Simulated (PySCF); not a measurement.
Finite-field polarisability of Ti⁺ (titanium, charge +1)

[Ar] 3d2 4s1, high-spin 4F determinant. Computed with PySCF 2.14 in ANO-RCC-VTZP (6s5p3d2f1g, 59 functions), with the spin-free X2C one-electron Hamiltonian (Gaussian nucleus). Frozen: [Ar]. Energy changes in a uniform field (μhartree):

```
axis  F (au)        HF       MP2      CCSD   CCSD(T)
   x  0.0018   -99.932   -95.218   -95.029   -95.011
   x  0.0036  -399.557  -380.820  -380.192  -380.132
   y  0.0018   -99.932   -95.218   -95.029   -95.011
   y  0.0036  -399.557  -380.820  -380.192  -380.132
   z  0.0018   -99.909   -95.192   -94.992   -94.973
   z  0.0036  -399.194  -380.408  -379.598  -379.522
```

Q: Derive α along x at CCSD(T) from the two fields.

A: With ΔE = −αF²/2 − γF⁴/24, α = −(16 ΔE(F) − ΔE(2F))/(6F²) = 58.64 bohr³.

Q: And the mean polarisability at each level?

A: HF 61.70, MP2 58.78, CCSD 58.66, CCSD(T) 58.64 bohr³.

The basis has no added diffuse functions, which lowers α.
